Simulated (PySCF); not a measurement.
Someone meant to run HF/6-31G run with PySCF on Cl₄Ti, charge -1, doublet, at a GFN2-xTB geometry (such geometries of metal compounds can be far from the true shape) (the multiplicity is a formal guess).

Here is a job for PySCF.
```python
from pyscf import gto, scf

mol = gto.Mole()
mol.atom = '''
    Ti    0.000000   -0.000000    0.000000
    Cl    1.758945   -0.555594   -1.203551
    Cl    0.639216    0.497104    2.048267
    Cl   -0.986866    1.748349   -0.905803
    Cl   -1.411295   -1.689859    0.061087
'''
mol.basis = '6-3g1'
mol.charge = -1
mol.spin = 1
mol.verbose = 4
mol.build()

mf = scf.UHF(mol)
mf.kernel()
```

The log (banner, timings and long lists left out):

```
Traceback (most recent call last):
  File "site-packages/pyscf/gto/basis/__init__.py", line 695, in load
  File "site-packages/basis_set_exchange/api.py", line 213, in get_basis
  File "site-packages/basis_set_exchange/api.py", line 84, in _get_basis_metadata
KeyError: 'Basis set 6-3g1 does not exist'

During handling of the above exception, another exception occurred:

Traceback (most recent call last):
  File "input.py", line 15, in <module>
  File "site-packages/pyscf/gto/mole.py", line 2563, in build
  File "site-packages/pyscf/gto/mole.py", line 458, in format_basis
  File "site-packages/pyscf/gto/mole.py", line 493, in converter
  File "site-packages/pyscf/gto/mole.py", line 486, in load
  File "site-packages/pyscf/gto/basis/__init__.py", line 698, in load
pyscf.lib.exceptions.BasisNotFoundError: 6-3g1
```

Q: Why isn't this the intended calculation, and what should change?

A: The basis name is misspelt as 6-3g1. The program stops before any SCF cycle: `pyscf.lib.exceptions.BasisNotFoundError: 6-3g1`. Mend: type 6-31G.
```diff
 '''
-mol.basis = '6-3g1'
+mol.basis = '6-31g'
 mol.charge = -1
```
The mended run converges to -2686.61041 Eh.
